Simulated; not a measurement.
Values are calculated unless marked as measured or tabulated.
All-electron atom: At IX in [Xe] 4f14 5d9.

Code: a radial shooting solver on a logarithmic mesh with Libxc functionals. Model: Dirac Kohn-Sham, PBE, spin-unpolarised, spherical densities, finite nucleus; open shells fill j = l - 1/2 first; Fermi nuclear charge, rms radius 5.5391 fm.

Energy parts (eV):
total: -623235.91
kinetic: 734794.82
electron-nucleus: -1576446.62
Hartree: 229626.63
exchange-correlation: -11210.74

Orbitals (lengths in bohr, moments of r in powers of bohr; r(max) is where P^2 peaks; r(90%) holds 90 % of the orbital's charge):
| orbital | occ. | eigenvalue (eV) | r(max) | <r^4> | <r> | r(90%) | small-component weight |
|---|---|---|---|---|---|---|---|
| 1s1/2 | 2 | -95782.47 | 0.009301 | 2.957e-07 | 0.01529 | 0.0281 | 1.06e-01 |
| 2s1/2 | 2 | -17439.50 | 0.05456 | 0.00004169 | 0.06359 | 0.100 | 2.46e-02 |
| 2p1/2 | 2 | -16784.32 | 0.03964 | 0.00002434 | 0.05196 | 0.0872 | 2.48e-02 |
| 2p3/2 | 4 | -14184.50 | 0.04771 | 0.00004101 | 0.06126 | 0.0995 | 2.15e-02 |
| 3s1/2 | 2 | -4337.189 | 0.1536 | 0.001496 | 0.1653 | 0.244 | 8.34e-03 |
| 3p1/2 | 2 | -4038.330 | 0.1428 | 0.001286 | 0.1559 | 0.235 | 8.30e-03 |
| 3p3/2 | 4 | -3452.220 | 0.1590 | 0.001885 | 0.1728 | 0.259 | 7.36e-03 |
| 3d3/2 | 4 | -2962.405 | 0.1231 | 0.001222 | 0.1498 | 0.233 | 7.25e-03 |
| 3d5/2 | 6 | -2839.131 | 0.1275 | 0.001368 | 0.1548 | 0.239 | 7.00e-03 |
| 4s1/2 | 2 | -1104.589 | 0.3440 | 0.03193 | 0.3631 | 0.520 | 2.92e-03 |
| 4p1/2 | 2 | -973.0337 | 0.3408 | 0.03325 | 0.3631 | 0.527 | 2.83e-03 |
| 4p3/2 | 4 | -826.5752 | 0.3732 | 0.04763 | 0.3981 | 0.576 | 2.46e-03 |
| 4d3/2 | 4 | -612.5208 | 0.3631 | 0.05315 | 0.3997 | 0.594 | 2.26e-03 |
| 4d5/2 | 6 | -585.1863 | 0.3727 | 0.05899 | 0.4107 | 0.610 | 2.17e-03 |
| 4f5/2 | 6 | -306.2403 | 0.3252 | 0.07763 | 0.4140 | 0.651 | 1.82e-03 |
| 4f7/2 | 8 | -299.7233 | 0.3296 | 0.08193 | 0.4198 | 0.660 | 1.78e-03 |
| 5s1/2 | 2 | -292.5139 | 0.7357 | 0.6700 | 0.7848 | 1.11 | 8.46e-04 |
| 5p1/2 | 2 | -245.0790 | 0.7652 | 0.8479 | 0.8267 | 1.18 | 7.62e-04 |
| 5p3/2 | 4 | -214.4881 | 0.8378 | 1.218 | 0.9062 | 1.29 | 6.50e-04 |
| 5d3/2 | 4 | -145.3429 | 0.9348 | 2.312 | 1.046 | 1.52 | 4.86e-04 |
| 5d5/2 | 5 | -140.9685 | 0.9598 | 2.559 | 1.074 | 1.56 | 4.64e-04 |
| 6s1/2 | 0 | -109.6038 | 1.565 | 12.30 | 1.645 | 2.30 | 2.39e-04 |
| 6p1/2 | 0 | -94.6456 | 1.695 | 17.12 | 1.784 | 2.50 | 2.08e-04 |
| 6p3/2 | 0 | -87.6314 | 1.837 | 22.63 | 1.917 | 2.68 | 1.86e-04 |

The highest occupied level is 5d5/2 at -140.97 eV. The electron density at the nucleus is 3.503e+06 e/bohr^3. Summed over all electrons, <r^2> = 24.77 bohr^2, which gives a Langevin (diamagnetic) susceptibility term of -19.6 x 10^-6 cm^3/mol.

Run time: the calculation behind this took 0.18 s of wall time on one thread (processor not recorded).
